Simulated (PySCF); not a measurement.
A geometry optimisation, step by step.

Compound: trans-Zr(NCMe)2Cl4, C₄H₆Cl₄N₂Zr (singlet state).
Bonds: Zr1–N2, Zr1–N8, Zr1–Cl14, Zr1–Cl15, Zr1–Cl16, Zr1–Cl17, N2–C3, C3–C4, N8–C9, C9–C10. Hydrogens: H5, H6, H7 on C4; H11, H12, H13 on C10.

Computed by this run: PySCF, PBE0-D3(BJ)/def2-SVP geometry optimisation, gas phase, def2 core potentials past Kr; density fitting, grid level 1; the optimiser is geomeTRIC in internal coordinates, started from a GFN2-xTB structure with every atom displaced at random (about 0.03 Å). 9 of its 35 geometries are shown. The frame can shift and turn from step to step; on so coarse a grid that alone can change the energy by a few meV, and forces under 0.02 eV/Å are noise.

Step 0: E = -58557.7569 eV, largest atomic force 14.014 eV/Å
```
atom  x, y, z in Å  |  force x, y, z in eV/Å
Zr1     0.130   -0.024    0.020   -1.777   2.142   1.323
N2      0.938   -0.687    1.940   -0.134  -0.262   0.818
C3      0.305   -0.215    2.798    2.735  -1.357  -1.878
C4     -0.269    0.369    3.883   -5.251   0.436   0.813
H5     -0.118   -0.128    4.810    0.609  -0.648   1.081
H6     -1.443    0.234    3.669    2.150   0.359   0.379
H7     -0.127    1.428    3.928    0.463   1.080  -0.053
N8     -0.821    0.757   -1.936   -5.901   6.592  10.169
C9     -0.360    0.227   -2.751    5.459  -6.434 -11.190
C10     0.275   -0.438   -3.870   -3.221   0.451  -0.386
H11    -0.028    0.024   -4.819   -0.208   0.053   0.035
H12     0.025   -1.485   -3.874   -0.202  -0.730   0.079
H13     1.278   -0.315   -3.776    3.641   0.321   0.436
Cl14    2.091    0.484   -1.001    2.320   0.441  -0.915
Cl15   -2.065   -0.385    0.952   -0.699  -0.025   0.145
Cl16    0.085    2.237    1.005   -0.030   0.052  -0.085
Cl17    0.074   -2.083   -0.919    0.047  -2.472  -0.771
```

Step 4: E = -58559.3855 eV, largest atomic force 0.554 eV/Å
```
atom  x, y, z in Å  |  force x, y, z in eV/Å
Zr1     0.108    0.005    0.013   -0.133   0.160  -0.057
N2      0.923   -0.669    2.088   -0.247   0.123  -0.103
C3      0.336   -0.211    2.977    0.228  -0.038   0.209
C4     -0.362    0.399    4.080   -0.092  -0.074  -0.108
H5     -0.046   -0.069    5.024   -0.040   0.025   0.002
H6     -1.447    0.262    3.920    0.150   0.007   0.020
H7     -0.124    1.473    4.079   -0.031  -0.008   0.010
N8     -0.835    0.736   -2.012    0.335  -0.404  -0.178
C9     -0.377    0.211   -2.942   -0.209   0.277   0.157
C10     0.239   -0.437   -4.070    0.039   0.001   0.016
H11    -0.116    0.011   -5.008    0.007  -0.014  -0.001
H12     0.000   -1.510   -4.038   -0.002   0.004   0.006
H13     1.329   -0.306   -3.971   -0.043  -0.002  -0.011
Cl14    2.278    0.413   -0.975   -0.058  -0.075  -0.018
Cl15   -2.139   -0.320    0.866    0.043   0.021   0.008
Cl16    0.081    2.266    0.862    0.032  -0.089   0.026
Cl17    0.123   -2.255   -0.832    0.021   0.087   0.023
```

Step 8: E = -58559.4971 eV, largest atomic force 1.060 eV/Å
```
atom  x, y, z in Å  |  force x, y, z in eV/Å
Zr1    -0.018    0.146   -0.045    0.266  -0.090   0.136
N2      0.659   -0.315    2.130   -0.071   0.212   0.659
C3      0.391   -0.053    3.227   -0.268  -0.190  -1.008
C4     -0.204    0.365    4.469    0.263   0.039   0.253
H5      0.302   -0.071    5.340    0.020   0.007   0.003
H6     -1.256    0.053    4.453   -0.077  -0.027  -0.016
H7     -0.155    1.464    4.517    0.009   0.003   0.025
N8     -0.680    0.495   -2.216    0.072  -0.038  -0.434
C9     -0.362    0.090   -3.252    0.057  -0.001   0.469
C10     0.202   -0.548   -4.412   -0.122  -0.003  -0.105
H11    -0.247   -0.189   -5.347    0.004   0.020   0.001
H12     0.038   -1.632   -4.306    0.012   0.031  -0.034
H13     1.284   -0.346   -4.403    0.029   0.012  -0.030
Cl14    2.234    0.197   -0.930   -0.079   0.053   0.020
Cl15   -2.302    0.129    0.688   -0.040  -0.055   0.041
Cl16    0.166    2.440    0.663   -0.009   0.029  -0.046
Cl17   -0.080   -2.224   -0.517   -0.066  -0.002   0.067
```

Step 13: E = -58559.7721 eV, largest atomic force 0.246 eV/Å
```
atom  x, y, z in Å  |  force x, y, z in eV/Å
Zr1    -0.222    0.195   -0.042    0.099   0.118  -0.004
N2      0.056    0.151    2.231   -0.124   0.025   0.022
C3      0.063    0.211    3.380    0.076   0.012   0.167
C4      0.056    0.300    4.826   -0.115   0.007  -0.211
H5      0.916   -0.237    5.245    0.028  -0.029  -0.006
H6     -0.879   -0.142    5.202    0.030  -0.015   0.036
H7      0.097    1.357    5.127    0.023   0.019  -0.004
N8     -0.352    0.136   -2.346    0.070  -0.074   0.224
C9     -0.112   -0.173   -3.429   -0.048   0.056  -0.152
C10     0.227   -0.578   -4.771    0.032  -0.018   0.017
H11    -0.405   -0.059   -5.504   -0.019   0.023   0.001
H12     0.082   -1.663   -4.863   -0.009  -0.017  -0.027
H13     1.284   -0.338   -4.957    0.000   0.006  -0.033
Cl14    2.171    0.062   -0.359   -0.042  -0.051  -0.033
Cl15   -2.608    0.397    0.136   -0.003  -0.051  -0.017
Cl16   -0.039    2.586    0.140    0.026   0.025   0.001
Cl17   -0.364   -2.206    0.044   -0.024  -0.036   0.017
```

Step 17: E = -58559.8135 eV, largest atomic force 0.104 eV/Å
```
atom  x, y, z in Å  |  force x, y, z in eV/Å
Zr1    -0.222    0.175   -0.017   -0.004   0.064   0.024
N2     -0.121    0.292    2.270   -0.057  -0.011   0.047
C3     -0.041    0.290    3.419    0.061  -0.008  -0.079
C4      0.097    0.292    4.854    0.032   0.059   0.080
H5      1.167    0.312    5.113   -0.042  -0.028   0.000
H6     -0.368   -0.607    5.284    0.003   0.000  -0.028
H7     -0.386    1.189    5.269   -0.016  -0.014   0.015
N8     -0.160   -0.033   -2.303   -0.038  -0.092  -0.031
C9     -0.019   -0.258   -3.424    0.014   0.062   0.010
C10     0.185   -0.531   -4.827   -0.014   0.001   0.008
H11    -0.499    0.085   -5.429    0.000  -0.012   0.003
H12    -0.007   -1.594   -5.030   -0.008   0.005   0.015
H13     1.224   -0.293   -5.099   -0.009  -0.004   0.013
Cl14    2.152   -0.212   -0.169    0.061   0.035  -0.031
Cl15   -2.600    0.519   -0.138    0.030  -0.028  -0.074
Cl16    0.137    2.557   -0.031    0.002  -0.022   0.025
Cl17   -0.567   -2.184    0.318   -0.013  -0.007   0.003
```

Step 21: E = -58559.8287 eV, largest atomic force 0.145 eV/Å
```
atom  x, y, z in Å  |  force x, y, z in eV/Å
Zr1     0.048    0.250   -0.018   -0.051  -0.022  -0.022
N2      0.038    0.306    2.280    0.100  -0.017  -0.004
C3      0.019    0.289    3.431   -0.079   0.003   0.055
C4     -0.055    0.254    4.875   -0.044  -0.120  -0.069
H5      0.954    0.201    5.308   -0.012   0.043  -0.024
H6     -0.624   -0.639    5.179    0.035   0.042   0.005
H7     -0.574    1.152    5.236    0.036   0.034   0.030
N8     -0.007   -0.010   -2.302    0.008   0.095   0.057
C9      0.001   -0.239   -3.429   -0.032  -0.097  -0.070
C10     0.002   -0.575   -4.834    0.017   0.038   0.008
H11    -0.773    0.002   -5.357   -0.013   0.001  -0.004
H12    -0.206   -1.649   -4.945    0.001   0.009  -0.007
H13     0.984   -0.348   -5.273    0.000  -0.005   0.013
Cl14    2.418   -0.010   -0.359   -0.034   0.014   0.027
Cl15   -2.335    0.505   -0.228    0.015  -0.010  -0.073
Cl16    0.286    2.634    0.179    0.052  -0.023   0.028
Cl17   -0.204   -2.122    0.319    0.000   0.014   0.048
```

Step 26: E = -58559.8434 eV, largest atomic force 0.044 eV/Å
```
atom  x, y, z in Å  |  force x, y, z in eV/Å
Zr1    -0.007    0.167   -0.011    0.037  -0.018   0.017
N2      0.001    0.205    2.292   -0.029  -0.015  -0.024
C3     -0.011    0.225    3.443    0.031   0.027   0.007
C4     -0.015    0.260    4.886   -0.028  -0.007   0.004
H5      1.012    0.400    5.251    0.023  -0.004   0.008
H6     -0.418   -0.683    5.281    0.004  -0.002   0.004
H7     -0.637    1.097    5.234   -0.005   0.002  -0.006
N8     -0.012   -0.028   -2.305   -0.010  -0.018  -0.013
C9     -0.004   -0.225   -3.439    0.011   0.038   0.017
C10     0.016   -0.477   -4.861   -0.002  -0.023  -0.002
H11    -0.737    0.148   -5.362   -0.001   0.011  -0.003
H12    -0.213   -1.536   -5.046   -0.001   0.001   0.000
H13     1.013   -0.247   -5.263    0.000   0.008  -0.007
Cl14    2.355   -0.145   -0.350   -0.015  -0.003   0.003
Cl15   -2.359    0.497   -0.366   -0.010  -0.008  -0.004
Cl16    0.316    2.528    0.299   -0.006   0.000  -0.003
Cl17   -0.327   -2.187    0.377    0.000   0.010   0.004
```

Step 30: E = -58559.8455 eV, largest atomic force 0.035 eV/Å
```
atom  x, y, z in Å  |  force x, y, z in eV/Å
Zr1    -0.076    0.030    0.003   -0.004   0.020  -0.021
N2     -0.044    0.101    2.304    0.001   0.021  -0.005
C3     -0.004    0.181    3.451   -0.007  -0.030   0.016
C4      0.046    0.280    4.891    0.001  -0.003  -0.021
H5      1.090    0.404    5.213    0.009   0.004   0.001
H6     -0.367   -0.634    5.341   -0.005  -0.002   0.007
H7     -0.539    1.150    5.222   -0.003   0.003   0.005
N8     -0.054   -0.078   -2.299    0.024  -0.009   0.004
C9     -0.006   -0.182   -3.444   -0.033   0.004  -0.006
C10     0.048   -0.320   -4.881    0.017   0.011   0.003
H11    -0.686    0.353   -5.347   -0.004  -0.003   0.001
H12    -0.184   -1.358   -5.156   -0.002   0.000  -0.003
H13     1.056   -0.066   -5.240    0.001  -0.002   0.003
Cl14    2.284   -0.300   -0.326    0.002   0.002   0.002
Cl15   -2.427    0.360   -0.372    0.001  -0.007   0.008
Cl16    0.248    2.395    0.294   -0.002   0.002   0.003
Cl17   -0.414   -2.315    0.405    0.005  -0.012   0.004
```

Step 34: E = -58559.8463 eV, largest atomic force 0.025 eV/Å
```
atom  x, y, z in Å  |  force x, y, z in eV/Å
Zr1    -0.067    0.007    0.002   -0.003  -0.015   0.020
N2     -0.052    0.060    2.305    0.013  -0.005  -0.001
C3     -0.009    0.117    3.454   -0.006   0.014  -0.003
C4      0.050    0.205    4.894    0.007   0.001   0.007
H5      1.100    0.286    5.212   -0.008  -0.006  -0.002
H6     -0.398   -0.692    5.344    0.002   0.000  -0.004
H7     -0.497    1.098    5.231   -0.002  -0.006  -0.002
N8     -0.050   -0.070   -2.299   -0.011   0.009   0.004
C9     -0.019   -0.129   -3.448    0.020  -0.008  -0.005
C10     0.035   -0.212   -4.889   -0.011  -0.004   0.000
H11    -0.706    0.471   -5.329    0.002   0.004   0.000
H12    -0.190   -1.241   -5.204    0.001   0.003   0.001
H13     1.041    0.063   -5.237   -0.001   0.004  -0.002
Cl14    2.296   -0.297   -0.328   -0.004   0.000   0.000
Cl15   -2.424    0.304   -0.355    0.001   0.006  -0.003
Cl16    0.232    2.373    0.310    0.003  -0.002  -0.003
Cl17   -0.369   -2.346    0.394   -0.002   0.005  -0.008
```

Question: Summarise the path.

Answer: The energy falls by 48.18 kcal/mol from step 0 to step 34; nine tenths of that is first reached at step 11. It falls at every step. The largest force goes from 14.014 to 0.025 eV/Å. Among the bonds Zr1–Cl17 changes most, from 2.264 to 2.404 Å; the atoms move by 1.229 Å rms after alignment.

The cost below is that of the whole optimisation. Hardware: one thread, Arm Neoverse V2 (aarch64), on a shared host. Cost: 23 min wall, 1.4 GiB resident at most.
